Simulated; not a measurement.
input.yaml

```yaml
crystal:
  periodic: [false, false, false]
  atoms:
    - { symbol: B, position_ang: [0.0, 0.0, 0.0] }
    - { symbol: F, position_ang: [0.0, 0.0, 1.57] }
    - { symbol: Cl, position_ang: [1.6108, 0.0, -0.93] }
    - { symbol: H, position_ang: [-1.0305, 0.0, -0.595] }
    - { symbol: O, position_ang: [0.0, 0.0, 3.1] }
    - { symbol: H, position_ang: [-0.5144, -0.8011, 3.4371] }
magnetization:
  spin_polarized: true
  initial_magnetization: 1
basis:
  gaussian: { orbitals: "6-31G*" }
hamiltonian:
  xc: pbe
  dispersion: d4
relax:
  f_tol: 0.15
  max_steps: 25
  restrain:
    - { distance: [1, 4], at: 2.43, k: 30.0 }
    - { distance: [0, 1], at: 1.32, k: 30.0 }
```

Launched with:

```bash
$ dft run input.yaml --threads 2 --pin off --max-ram 3072MiB --backend cpu --events-out ev --progress --plain --runs-dir out
```

Hardware: 2 threads of Intel(R) Xeon(R) 6975P-C (Granite Rapids), on a shared host.

Task: Roughly how long does this run take, and how much memory?

Result: 12 s, with a peak of 0.2 GiB, for 7 ionic steps.
